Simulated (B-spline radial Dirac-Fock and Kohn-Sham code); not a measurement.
Ionisation of each subshell: Bk⁴⁸⁺

System: Bk⁴⁸⁺, configuration 1s2 2s2 2p6 3s2 3p6 3d10 4s2 4p6 4d10 4f3; nuclear rms radius 5.8153 fm (A = 247).

These are calculated numbers from a B-spline atomic structure program; the model is Dirac-Fock (average of configuration) total-energy differences with a finite nucleus, the Breit interaction including its frequency dependence, and self-energy and vacuum-polarisation corrections. The model has no electron correlation. Energies are counted from the vacuum level.

All terms are in eV, carry their sign (relaxation lowers the binding energy) and add up to the binding energy; ⟨r⟩ is the mean radius of the orbital in the initial state.

```csv
subshell,−ε (Koopmans),relaxation,Breit,self-energy,vacuum polarisation,binding energy,⟨r⟩ (bohr)
K,134776.3,-80.01,-579.13,-425.01,115.04,133807.2,0.013
L1,27681.9,-36.68,-75.27,-72.20,19.02,27516.8,0.052
L2,26794.2,-42.78,-123.91,-8.38,2.73,?,0.042
L3,21792.0,-35.76,-64.00,-6.79,-0.53,21684.9,0.053
M1,8803.9,-12.51,-16.22,-17.23,4.56,8762.5,0.135
M2,8403.1,-13.89,-26.49,-2.50,0.74,8360.9,0.126
M3,7207.0,-11.22,-13.21,-1.93,-0.16,7180.5,0.145
M4,6590.9,-14.06,-11.75,0.97,-0.18,6565.9,0.125
M5,6357.3,-13.13,-8.05,0.39,-0.17,6336.3,0.130
N1,3765.4,-2.35,-4.91,-5.27,1.40,3754.2,0.280
N2,3580.3,-2.54,-7.81,-0.75,0.23,3569.5,0.276
N3,3213.2,-1.94,-3.75,-0.59,-0.05,3206.8,0.306
N4,2923.3,-2.23,-3.18,0.27,-0.05,2918.1,0.295
N5,2852.8,-2.01,-2.09,0.10,-0.05,2848.7,0.304
"N6,7",2510.6,-2.52,-0.61,0.22,-0.04,2507.6,0.280
```

Task: Which binding energy belongs in the row of L2?

Result: 26621.8 eV, the sum of the terms in that row (to rounding).

For the deepest level, K (1s), the Breit terms make up -0.433 % of the binding energy, QED -0.232 % and orbital relaxation -0.060 %.

Spin-orbit splittings: 2p 4936.9 eV, 3p 1180.4 eV, 3d 229.5 eV, 4p 362.6 eV, 4d 69.34 eV.

Going to the tabulated ground configuration of the next ion removes an electron from N6,7 (4f), computed at 2507.6 eV. NIST lists 2490 ± 120 eV as the ionisation energy of this species (theoretical), -17.64 eV from the computed value, within the stated uncertainty.
